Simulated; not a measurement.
Values are calculated unless marked as measured or tabulated.
How relativity changes the ionisation of the hassium ion Hs15+ ([Rn] 5f7) to Hs16+ ([Rn] 5f6). Spin-unpolarised spherical Kohn-Sham, PBE, point nucleus unless stated (finite: rms radius 5.9666 fm), a radial shooting solver on a logarithmic mesh with Libxc functionals. A level marked "c x" has the speed of light scaled by that factor and shares open shells by 2j + 1; other Dirac levels either fill j = l - 1/2 first or share by 2j + 1.

level,E(Hs15+) (hartree),E(Hs16+) (hartree),IE (eV),HOMO,<r> HOMO (bohr)
non-rel.,-37479.0912,-37465.4607,370.90,6p,1.136
scalar-rel.,-42549.8895,-42537.0652,348.97,6p,1.079
"scalar-rel., finite nucleus",-42450.0498,-42437.2211,349.09,6p,1.079
"Dirac, 2j+1 shares",-42890.1956,-42877.4332,347.28,6p3/2,1.116
"Dirac, low j first",-42890.8297,-42878.1800,344.22,6p3/2,1.116
"Dirac, 2j+1 shares, finite nucleus",-42786.5198,-42773.7521,347.43,6p3/2,1.115
"Dirac, c x 1.5",-39352.8200,-39339.5450,361.23,6p3/2,1.125
"Dirac, c x 10",-37515.8170,-37502.1942,370.70,6p3/2,1.135

NIST Atomic Spectra Database: 351 eV (theoretical). The relativistic part of the total energy of Hs15+ is -5307 hartree (Dirac, 2j+1 shares, finite nucleus), 14 % of the non-relativistic value. Spin polarisation and multiplet splitting of open shells are left out at every level.

Beside tabulated values, note that relativity, absent from the non-relativistic runs, is large for the heavy elements, and spin-unpolarised runs miss the spin-polarisation part of the exchange energy of open shells, and scalar-relativistic runs lack spin-orbit coupling.

Run times: 16 timed runs behind this needed 0.15 to 0.24 s of wall time each (median 0.22 s), on one thread (processor not recorded).
